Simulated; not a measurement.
The numbers below are computed, except where a source is named.
Species: the berkelium ion Bk88+. Configuration: [He] 2s2 2p5. Level of theory: Dirac Kohn-Sham, relativistic LDA (MacDonald-Vosko exchange, VWN5 correlation), spin-unpolarised, spherical densities, finite nucleus; open shells fill j = l - 1/2 first; Fermi nuclear charge, rms radius 5.82 fm (estimated from 0.836 A^(1/3) + 0.57 fm) (a radial shooting solver on a logarithmic mesh with Libxc functionals).

Unscreened Slater integrals over Kohn-Sham orbitals (hartree). Large and small components are both included. Empty in this configuration: 3s1/2.

| integral | value |
|---|---|
| F0(2p3/2,2p3/2) | 17.658 |
| F2(2p3/2,2p3/2) | 8.3917 |
| F0(2p3/2,2p1/2) | 19.504 |
| G2(2p3/2,2p1/2) | 7.8425 |
| F0(2p3/2,2s1/2) | 17.529 |
| G1(2p3/2,2s1/2) | 9.9253 |
| F0(2p3/2,1s1/2) | 24.111 |
| G1(2p3/2,1s1/2) | 3.7901 |
| F0(2p3/2,3s1/2) | 9.3231 |
| G1(2p3/2,3s1/2) | 0.99615 |
| F0(2p1/2,2p1/2) | 22.354 |
| F0(2p1/2,2s1/2) | 19.437 |
| G1(2p1/2,2s1/2) | 9.3618 |
| F0(2p1/2,1s1/2) | 31.635 |
| G1(2p1/2,1s1/2) | 4.8530 |
| F0(2p1/2,3s1/2) | 9.7607 |
| G1(2p1/2,3s1/2) | 1.0198 |
| F0(2s1/2,2s1/2) | 17.739 |
| F0(2s1/2,1s1/2) | 26.305 |
| G0(2s1/2,1s1/2) | 3.6610 |
| F0(2s1/2,3s1/2) | 9.3819 |
| G0(2s1/2,3s1/2) | 0.99127 |
| F0(1s1/2,1s1/2) | 76.209 |
| F0(1s1/2,3s1/2) | 11.527 |
| G0(1s1/2,3s1/2) | 0.89695 |
| F0(3s1/2,3s1/2) | 7.2002 |

The calculation behind this needed 0.04 s of wall time on one thread (processor not recorded).
